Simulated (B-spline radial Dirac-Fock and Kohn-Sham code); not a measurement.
At⁵⁺: non-radiative channels of the 2p3/2 vacancy

System: the At⁵⁺ ion, [Xe] 4f14 5d10 6s2.

The computed values come from an atomic code on a B-spline grid: one-electron (LDA, Dirac) transition rates at Dirac-Fock energies. Kinetic energies are configuration averages from the vacuum level; the two-hole energies are estimated from single-hole states.

```
transition  kinetic energy (eV)  width (meV)  share (%)
   L3-M1M3               6336.8          125        3.0
   L3-M2M3               6644.1          216        5.2
   L3-M3M3               7231.5          254        6.1
   L3-M3M4               7738.4          286        6.8
   L3-M3M5               7865.4          381        9.1
   L3-M4M5               8362.3          798       19.1
   L3-M5M5               8486.6          506       12.1
   L3-M4N5              10690.2          120        2.9
   L3-M5N4              10783.1          147        3.5
   L3-M5N5              10812.5          175        4.2
```

The listed channels hold 72 % of the non-radiative rate. Summed by principal shells, of 4.18 eV in all: LMM 65.9 %, LMN 26.6 %, LMO 4.1 %, LNN 2.5 %, LNO 0.8 %.
